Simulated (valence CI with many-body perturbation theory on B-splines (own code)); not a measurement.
# Level structure of Ac⁶⁺

Computed by valence CI with perturbative core correlation (CI+MBPT): five valence electrons over a frozen Dirac-Fock core [Xe] 4f14 5d10, a basis of 9 s, 9 p, 8 d, 6 f, 3 g, 1 h functions for each j, with the one-electron correlation potential Σ1, the two-electron term Σ2, the three-electron term Σ3, Breit, model QED; selected CI, second order for the rest, scaled by the run's own slope (own B-spline code, finite nucleus).

Against measured spectra of neutral and singly charged lanthanides and actinides this method errs by a few hundred cm⁻¹ within a configuration and by up to about 5,000 between configurations. No measured spectrum was set against this ion. As an estimate, levels hold to about 250 cm⁻¹ or 0.2 % of their energy and the worst to 1 %, as in measured heavy ions of charge 2 to 7; those with d or f electrons hold less well. Core correlation moves these levels by up to 12000 cm⁻¹, and in measured spectra 5 to 20 % of such shifts remained as error; rates that hang on mixing are uncertain with them. Among the levels kept, up to 470 cm⁻¹ of a level comes from second order outside the variational space, and about a tenth of that is noise between levels of different J, which matters for small intervals.

Levels 1 to 45 of 54, with energies above the lowest level, (6s^2 6p1/2^2 6p3/2) J=3/2. "Leading %" is the weight of the configuration and term that name the level; weights of strongly mixed levels are sums over their largest components and can fall short. In the jj column 3d3/2^4 stands for four electrons in 3d with j = 3/2.

```
No.  Configuration  Term     J  E (cm⁻¹)  Leading %     Second component                     Leading jj      g
  1        6s2 6p3   2P°   3/2       0.0         41     33 % 6s2 6p3 4S°      6s^2 6p1/2^2 6p3/2 (96 %)  1.428
  2        6s2 6p3   4S°   3/2     56948         50     46 % 6s2 6p3 2D°      6s^2 6p1/2 6p3/2^2 (96 %)  1.420
  3        6s2 6p3   2D°   5/2     65224         96                           6s^2 6p1/2 6p3/2^2 (96 %)  1.200
  4        6s2 6p3   2P°   1/2     77831         97                           6s^2 6p1/2 6p3/2^2 (97 %)  0.665
  5     5f 6s2 6p2   4G°   5/2    135700         38  24 % 5f 6s2 6p2 2F°      5f5/2 6s^2 6p1/2^2 (95 %)  0.831
  6        6s2 6p3   2P°   3/2    136170         54     26 % 6s2 6p3 2D°            6s^2 6p3/2^3 (94 %)  1.286
  7     5f 6s2 6p2   2F°   7/2    142940         26  20 % 5f 6s2 6p2 4D°      5f7/2 6s^2 6p1/2^2 (94 %)  1.149
  8     6s2 6p2 6d    4F   3/2    180640         35   22 % 6s2 6p2 6d 2D      6s^2 6p1/2^2 6d3/2 (89 %)  0.815
  9         6s 6p4    4P   5/2    184730         52       13 % 6s 6p4 2D      6s 6p1/2^2 6p3/2^2 (64 %)  1.452
 10     5f 6s2 6p2   2G°   7/2    189470         51  45 % 5f 6s2 6p2 4G°  5f5/2 6s^2 6p1/2 6p3/2 (94 %)  0.941
 11     5f 6s2 6p2   4G°   5/2    190820         42  33 % 5f 6s2 6p2 2D°  5f5/2 6s^2 6p1/2 6p3/2 (95 %)  0.927
 12     5f 6s2 6p2   4F°   3/2    195170         68  14 % 5f 6s2 6p2 2D°  5f5/2 6s^2 6p1/2 6p3/2 (97 %)  0.580
 13     5f 6s2 6p2   4G°   9/2    195740         71  12 % 5f 6s2 6p2 4F°  5f7/2 6s^2 6p1/2 6p3/2 (68 %)  1.158
 14     5f 6s2 6p2   4D°   7/2    196350         50  25 % 5f 6s2 6p2 2G°  5f7/2 6s^2 6p1/2 6p3/2 (74 %)  1.199
 15     5f 6s2 6p2   2G°   9/2    198130         48  38 % 5f 6s2 6p2 4F°  5f7/2 6s^2 6p1/2 6p3/2 (58 %)  1.173
 16     5f 6s2 6p2   2D°   5/2    199620         35  29 % 5f 6s2 6p2 4D°  5f7/2 6s^2 6p1/2 6p3/2 (90 %)  1.169
 17     6s2 6p2 6d    4F   5/2    202160         21       20 % 6s 6p4 4P      6s^2 6p1/2^2 6d5/2 (64 %)  1.250
 18     5f 6s2 6p2   2F°   5/2    203570         43  25 % 5f 6s2 6p2 4D°  5f5/2 6s^2 6p1/2 6p3/2 (90 %)  1.065
 19     5f 6s2 6p2   2F°   7/2    204600         53  33 % 5f 6s2 6p2 4F°  5f7/2 6s^2 6p1/2 6p3/2 (81 %)  1.145
 20     5f 6s2 6p2   2H°  11/2    204610         49  48 % 5f 6s2 6p2 4G°  5f7/2 6s^2 6p1/2 6p3/2 (95 %)  1.180
 21     5f 6s2 6p2   4D°   3/2    207200         45  30 % 5f 6s2 6p2 2D°  5f5/2 6s^2 6p1/2 6p3/2 (83 %)  1.057
 22     5f 6s2 6p2   4D°   1/2    209190         55  42 % 5f 6s2 6p2 2P°  5f5/2 6s^2 6p1/2 6p3/2 (91 %)  0.292
 23     5f 6s2 6p2   2G°   9/2    211050         54  37 % 5f 6s2 6p2 2H°  5f7/2 6s^2 6p1/2 6p3/2 (67 %)  1.043
 24     5f 6s2 6p2   2F°   7/2    211220         46  41 % 5f 6s2 6p2 2G°  5f5/2 6s^2 6p1/2 6p3/2 (61 %)  1.045
 25         6s 6p4    2S   1/2    211530         41       40 % 6s 6p4 4P      6s 6p1/2^2 6p3/2^2 (78 %)  2.254
 26         6s 6p4    2D   3/2    212530         27       26 % 6s 6p4 4P      6s 6p1/2^2 6p3/2^2 (67 %)  1.171
 27     5f 6s2 6p2   2D°   3/2    215420         62  28 % 5f 6s2 6p2 2P°  5f7/2 6s^2 6p1/2 6p3/2 (83 %)  0.938
 28     5f 6s2 6p2   2F°   5/2    216130         58  25 % 5f 6s2 6p2 2D°  5f7/2 6s^2 6p1/2 6p3/2 (94 %)  0.962
 29     6s2 6p2 7s    4P   1/2    236590         46   22 % 6s2 6p2 7s 2S         6s^2 6p1/2^2 7s (87 %)  1.947
 30     6s2 6p2 6d    2F   5/2    239690         45   43 % 6s2 6p2 6d 4F  6s^2 6p1/2 6p3/2 6d3/2 (92 %)  0.969
 31     6s2 6p2 6d    4F   3/2    240070         29   27 % 6s2 6p2 6d 4D  6s^2 6p1/2 6p3/2 6d3/2 (87 %)  0.944
 32     6s2 6p2 6d    4D   1/2    241160         69   14 % 6s2 6p2 6d 2P  6s^2 6p1/2 6p3/2 6d3/2 (88 %)  0.356
 33         6s 6p4    4P   3/2    243920         36   26 % 6s2 6p2 6d 2P  6s^2 6p1/2 6p3/2 6d5/2 (51 %)  1.463
 34     6s2 6p2 6d    4F   7/2    246100         52   29 % 6s2 6p2 6d 2G  6s^2 6p1/2 6p3/2 6d3/2 (70 %)  1.118
 35     6s2 6p2 6d    4D   7/2    248910         49   31 % 6s2 6p2 6d 2F  6s^2 6p1/2 6p3/2 6d5/2 (84 %)  1.292
 36     6s2 6p2 6d    2D   5/2    251000         21       20 % 6s 6p4 2D  6s^2 6p1/2 6p3/2 6d5/2 (70 %)  1.178
 37     6s2 6p2 6d    2G   9/2    255760         51   45 % 6s2 6p2 6d 4F  6s^2 6p1/2 6p3/2 6d5/2 (94 %)  1.214
 38     6s2 6p2 6d    4P   5/2    259210         32   16 % 6s2 6p2 6d 2D  6s^2 6p1/2 6p3/2 6d3/2 (55 %)  1.322
 39     5f 6s2 6p2   2F°   5/2    262130         38  19 % 5f 6s2 6p2 4F°      5f5/2 6s^2 6p3/2^2 (96 %)  0.997
 40     5f 6s2 6p2   4F°   7/2    262980         28  21 % 5f 6s2 6p2 2F°      5f5/2 6s^2 6p3/2^2 (63 %)  1.166
 41     6s2 6p2 6d    2P   1/2    263430         43   23 % 6s2 6p2 6d 4P  6s^2 6p1/2 6p3/2 6d3/2 (57 %)  1.259
 42     6s2 6p2 6d    4P   3/2    263490         20   18 % 6s2 6p2 6d 2D  6s^2 6p1/2 6p3/2 6d3/2 (69 %)  1.234
 43     5f 6s2 6p2   4F°   9/2    263500         44  40 % 5f 6s2 6p2 2G°      5f7/2 6s^2 6p3/2^2 (94 %)  1.218
 44     5f 6s2 6p2   2D°   3/2    264380         59  20 % 5f 6s2 6p2 4F°      5f5/2 6s^2 6p3/2^2 (80 %)  0.783
 45     5f 6s2 6p2   4G°  11/2    266240         49  47 % 5f 6s2 6p2 2H°      5f7/2 6s^2 6p3/2^2 (94 %)  1.183
```

The ionisation energy to 6s2 6p2 3P_0 of the next ion comes out as 79.973 eV (NIST: 79 ± 2 eV (theoretical)). All 54 levels together are meant to be complete up to 277220 cm⁻¹.

Time and hardware: the run behind this took 12 min on one thread of Intel Xeon at 2.3 GHz. The host was shared with other jobs, which can slow a run.
